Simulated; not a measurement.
A set of 12 reactions (ligand exchange), with CCSD(T)/CBS values in kJ/mol:

```csv
reaction,ΔE
`[AlH2][S][AlH][SiH3]` + H₂Se → `[AlH2][SeH]` + `[SiH3][AlH][SH]`,0.7
`O[SiH](F)[NH][GeH3]` + `C[SiH](N)O` → `C[Si@H](O)N[Si@@H](O)F` + `[NH2][GeH3]`,-4.3
`[SiH3][S][SnH3]` + `C=CCS` → `C=CCS[SiH3]` + `[SH][SnH3]`,3.8
`B[Si](O)(F)OC` + `BO` → `BOB` + `CO[SiH](O)F`,-138.6
`F[SiH2]C[SiH2]Cl` + `OCO` → `OCO[SiH2]F` + `C[SiH2]Cl`,-96.7
`[SiH3][SiH2]BS` + `[OH][AlH][Cl]` → `SB[O][AlH][Cl]` + `[SiH3][SiH3]`,-123.2
`CN[BH][GeH3]` + `NC#CO` → `NC#C[O][GeH3]` + `BNC`,-34.3
`N[SiH2][SiH3]` + CH₃NH₂ → `CN[SiH2]N` + SiH₄,-70.1
`CSCB(N)F` + `[OH][GeH3]` → `NB(F)[O][GeH3]` + `CSC`,-118.4
`[BH2][GeH2][BH]N` + `C[SiH2]N` → `BN[SiH2]C` + `N[BH][GeH3]`,-148.8
`[F][AlH][SiH2]Cl` + `[NH2][GeH2][Cl]` → `Cl[SiH2][NH][GeH2][Cl]` + `[F][AlH2]`,-70.9
`[AlH2][B]([SiH3])O[SiH3]` + `OB(S)S` → `[SiH3]OB(S)S` + `[AlH2][BH]O[SiH3]`,-103.8
```

Calculated with an electronic-structure code (gas phase, PBE0-D4/def2-TZVP geometries, no zero-point term in ΔE). CCSD(T)/CBS adds triple-zeta CCSD(T) − MP2 to the extrapolated MP2 energy (def2 sets, frozen cores). This one scheme is used for every species. Functionals use def2-TZVPP. B3LYP here is the variant with VWN-RPA as its local correlation; programs differ in this. Elements past krypton have def2 core potentials. For Ge, Se, Sn outer-core shells are correlated without core-valence functions, which leaves a few kJ/mol of doubt a bond. Scalar relativity is left out up to krypton. Each species was taken in one conformer, which may not be the lowest. Close contacts that the SMILES don't draw, and that count in the energies: H···Al 2.01 Å in `[AlH2][S][AlH][SiH3]`.

Give the mean, mean absolute and largest difference (level minus CCSD(T)/CBS, kJ/mol) for: r2SCAN-D4, PBE0-D4, B3LYP-D4, ωB97X-V, B2PLYP, r2SCAN, PBE0, B3LYP, HF/def2-TZVPP, CCSD(T)/def2-TZVPP, HF/def2-QZVPP, SCS-MP2/def2-QZVPP, HF/CBS(def2), MP2/CBS(def2). (An estimate is asked.)

Computed: 
```csv
level,mean,mean absolute,largest
r2SCAN-D4,1.7,4.0,12.1
PBE0-D4,6.9,8.0,20.4
B3LYP-D4,-3.0,3.7,-7.7
ωB97X-V,-0.6,2.6,-5.6
B2PLYP,-5.2,5.5,-10.8
r2SCAN,1.6,3.9,11.7
PBE0,6.4,6.8,20.0
B3LYP,-4.0,6.3,-15.7
HF/def2-TZVPP,-17.5,18.5,-40.3
CCSD(T)/def2-TZVPP,-1.4,1.7,-4.5
HF/def2-QZVPP,-18.4,19.5,-42.6
SCS-MP2/def2-QZVPP,-6.8,7.1,-15.6
HF/CBS(def2),-18.5,19.7,-42.9
MP2/CBS(def2),-3.4,4.0,-10.0
```

The largest T1 diagnostic in the set is 0.016, for `[SiH3][SiH2]BS` (customary mark 0.02).

CCSD(T)/CBS is a level of theory with its own doubt, and the functionals carry their triple-zeta basis error, so these figures describe this set and don't rank the functionals.

Wall times of runs on species here (3 to 15 atoms): PBE0-D4/def2-TZVPP single point (48 runs), 0.3 to 8.5 s each on 2 to 4 threads, plus one NVIDIA H100 GPU for 3 of the runs; wB97X-V/def2-TZVPP single point (48 runs), 0.85 to 20 s each on 2 to 4 threads, plus one NVIDIA H100 GPU for 3 of the runs; CCSD(T)/def2-QZVPP single point (11 runs), 3.1 s to 3.2 min each on 2 to 4 threads, plus one NVIDIA H100 GPU for 4 of the runs; PBE0-D4/def2-TZVP vibrational analysis (35 runs), 3 s to 4.4 min each on 2 to 4 threads, plus one NVIDIA H100 GPU for one of the runs. They ran on various AMD EPYC, Arm Neoverse and Intel Xeon processors (where recorded). Some hosts and some GPUs were shared, so the times are rough. The program was a development build.
